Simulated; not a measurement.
Results of a calculation; reference values are marked as such.
All-electron atom: Zn20+ in [Ne].

Level of theory: Dirac Kohn-Sham, PBE, spin-unpolarised, spherical densities, finite nucleus; Fermi nuclear charge, rms radius 3.9283 fm (a radial shooting solver on a logarithmic mesh with Libxc functionals).

Energy parts (Ry):
part                       energy
total                 -3137.29223
kinetic                3202.51142
electron-nucleus      -6808.22231
Hartree                 564.20782
exchange-correlation    -95.78917

Orbitals (lengths in bohr, moments of r in powers of bohr):
orbital,occ.,eigenvalue (Ry),<r^2>,<r^4>
1s1/2,2,-761.1262,0.003399,0.00002971
2s1/2,2,-142.9163,0.05789,0.005711
2p1/2,2,-133.3946,0.04487,0.003976
2p3/2,4,-131.5682,0.04625,0.004195

The highest occupied level is 2p3/2 at -1790.1 eV. The density falls to 0.001 e/bohr^3 at r = 0.77 bohr.

Cost: the run behind this needed 0.04 s (wall time) on one thread (processor not recorded).
